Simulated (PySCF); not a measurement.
**[Nd(C4H4)2]− at several levels of theory**

Computed with PySCF 2.14.0 (density fitting, no spin-orbit coupling) at the geometry relaxed with TPSS:

```xyz
17
[Nd(C4H4)2]− (singlet in the valence; each metal's 4f electrons, 3 of them, lie in its core potential, out of spins and levels)
Nd    0.0000    0.0000    0.0000
C     1.0004    0.2694    2.4468
C    -0.2694    1.0004    2.4468
C    -1.0004   -0.2694    2.4468
C     0.2694   -1.0004    2.4468
H     2.0456    0.5510    2.6213
H    -0.5510    2.0456    2.6213
H    -2.0456   -0.5510    2.6213
H     0.5510   -2.0456    2.6213
C     1.0004   -0.2694   -2.4468
C    -0.2694   -1.0004   -2.4468
C    -1.0004    0.2694   -2.4468
C     0.2694    1.0004   -2.4468
H     2.0456   -0.5510   -2.6213
H    -0.5510   -2.0456   -2.6213
H    -2.0456    0.5510   -2.6213
H     0.5510    2.0456   -2.6213
```

```
    level                                              basis    state  HOMO (eV)  gap (eV)  charge on Nd1 (e)  population of f-type functions on Nd1 (polarisation alone where 4f lies in the core)  dipole about the centre of mass (D)  largest force component (eV/Å)
     TPSS  Nd lcecp-1-SVP with ECP49, C def2-SVP, H def2-SVP  singlet       1.02      1.13               0.59                                                                                  0.05                                 0.00                            0.00
    wB97X                                           the same  singlet      -1.99      5.92               0.69                                                                                  0.06                                 0.00                            0.42
     BLYP                                           the same  singlet       1.17      0.77               0.35                                                                                  0.05                                 0.00                            0.23
     PBE0                                           the same  singlet       0.09      2.44               0.68                                                                                  0.05                                 0.00                            0.39
CAM-B3LYP                                           the same  singlet      -1.01      4.23               0.58                                                                                  0.05                                 0.00                            0.36
```

In the lcecp rows the 4f levels are missing from HOMO and gap, and the state counts the valence alone.

Charges are Mulliken's, which hang on the basis. The relaxation used the grid (50, 194), these runs (75, 302) or, all-electron (x2c bases, spin-free X2C Hamiltonian), (99, 590).

Question: What does TPSS with Nd lcecp-1-TZVP with ECP49, C def2-TZVP, H def2-TZVP give here?

Answer: state singlet, HOMO (eV) 0.86, gap (eV) 1.15, charge on Nd1 (e) 1.24, population of f-type functions on Nd1 (polarisation alone where 4f lies in the core) 0.06, dipole about the centre of mass (D) 0.00, largest force component (eV/Å) 0.32. Time: 95 s on 4 threads of Arm Neoverse V1 (shared host), from free ions and atoms.

In the first row's basis the gap widens with exact exchange: 0.8 to 1.1 eV for BLYP, TPSS (none); 2.4 eV for PBE0 (a fixed share); 4.2 to 5.9 eV for CAM-B3LYP, wB97X (rising or full at long range).

No frequency check is given that shows the relaxed geometry to be a minimum. An lcecp potential fixes the number of 4f electrons, so in runs with it no electron can move into or out of that shell.

Small gap, closed shell not tested for a spin-broken solution: BLYP.

The highest filled level of some runs lies above zero, as often for anions with such functionals and bases.
